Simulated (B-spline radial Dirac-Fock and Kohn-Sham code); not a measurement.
## U²⁰⁺: scattering cross sections and density moments

System: the U²⁰⁺ ion in the configuration 1s2 2s2 2p6 3s2 3p6 3d10 4s2 4p6 4d10 4f14 5s2 5p6 5d4.

These are calculated numbers from a radial B-spline solver; the model is Dirac-Fock densities.

| Item | Value |
| --- | --- |
| Sum of ⟨r⟩ | 22.87 bohr |
| Sum of ⟨r²⟩ | 12.03 bohr² |
| Sum of ⟨1/r⟩ | 770.25 per bohr |
| Langevin diamagnetic susceptibility | -9.53 × 10⁻⁶ cm³/mol |
| Lamb shielding (α²/3)Σ⟨1/r⟩ | 13670 ppm |

Coherent scattering is the Thomson cross section weighted by f₀², without anomalous dispersion; incoherent scattering is Klein-Nishina weighted by S. The Lamb formula is the non-relativistic shielding expression. Electron correlation is left out. A dash stands where the photon energy is too low for the approximation behind that column; near and below the binding energies the other columns are rough too.

```csv
hν (keV),coherent (b),incoherent (b),incoherent per electron (b)
1,3421,–,–
8.0478,2315,6.104,0.0848
10,1994,7.944,0.110
17.4793,1182,13.70,0.190
20,1012,15.18,0.211
30,603.5,19.76,0.274
100,97.35,27.91,0.388
1000,1.442,14.98,0.208
```

Incoherent scattering overtakes coherent scattering between 100 and 1000 keV.
